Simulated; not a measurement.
All-electron atom: Rn+ in [Xe] 4f13 5d10 6s2 6p6 (not the ground configuration). Calculated with a radial shooting solver on a logarithmic mesh with Libxc functionals: Dirac Kohn-Sham, PBE, spin-unpolarised, spherical densities, finite nucleus; open shells fill j = l - 1/2 first; Fermi nuclear charge, rms radius 5.6915 fm.

Radial electron density D(r) = 4 pi r^2 rho(r):

| r (bohr) | D(r) (e/bohr) |
|---|---|
| 0.001444 | 26.53 |
| 0.001667 | 31.96 |
| 0.001941 | 38.65 |
| 0.00226 | 46.38 |
| 0.002631 | 55.14 |
| 0.003062 | 64.87 |
| 0.003537 | 74.82 |
| 0.004117 | 85.82 |
| 0.004793 | 96.87 |
| 0.00558 | 107.4 |
| 0.006444 | 116.1 |
| 0.007502 | 123.4 |
| 0.008734 | 127.8 |
| 0.01017 | 129.0 |
| 0.01184 | 127.0 |
| 0.01367 | 123.0 |
| 0.01591 | 117.9 |
| 0.01853 | 114.2 |
| 0.02157 | 114.5 |
| 0.02491 | 119.9 |
| 0.029 | 131.0 |
| 0.03376 | 145.3 |
| 0.0393 | 158.0 |
| 0.04575 | 163.7 |
| 0.05284 | 160.0 |
| 0.06151 | 148.2 |
| 0.07161 | 135.5 |
| 0.08336 | 130.8 |
| 0.09627 | 137.4 |
| 0.1121 | 150.3 |
| 0.1305 | 156.2 |
| 0.1519 | 144.8 |
| 0.1768 | 119.5 |
| 0.2042 | 97.58 |
| 0.2377 | 90.91 |
| 0.2768 | 99.62 |
| 0.3222 | 107.0 |
| 0.3721 | 99.42 |
| 0.4332 | 77.12 |
| 0.5043 | 53.26 |
| 0.5871 | 38.68 |
| 0.6835 | 33.26 |
| 0.7893 | 30.48 |
| 0.9189 | 25.51 |
| 1.07 | 18.83 |
| 1.245 | 12.99 |
| 1.438 | 9.438 |
| 1.674 | 7.302 |
| 1.949 | 5.761 |
| 2.269 | 4.218 |
| 2.642 | 2.700 |
| 3.051 | 1.521 |
| 3.552 | 0.6981 |
| 4.135 | 0.2648 |
| 4.814 | 0.08095 |
| 5.559 | 0.02078 |
| 6.472 | 0.003695 |
| 7.534 | 0.0004672 |

D(r) has 4 maxima, at r = 0.00993, 0.0465, 0.128, 0.325 bohr, and minima at 0.0199, 0.0820, 0.232 bohr, inside which lie 2.05, 10.98, 30.08 electrons.

Run time: the run behind this needed 0.21 s on one thread (processor not recorded).
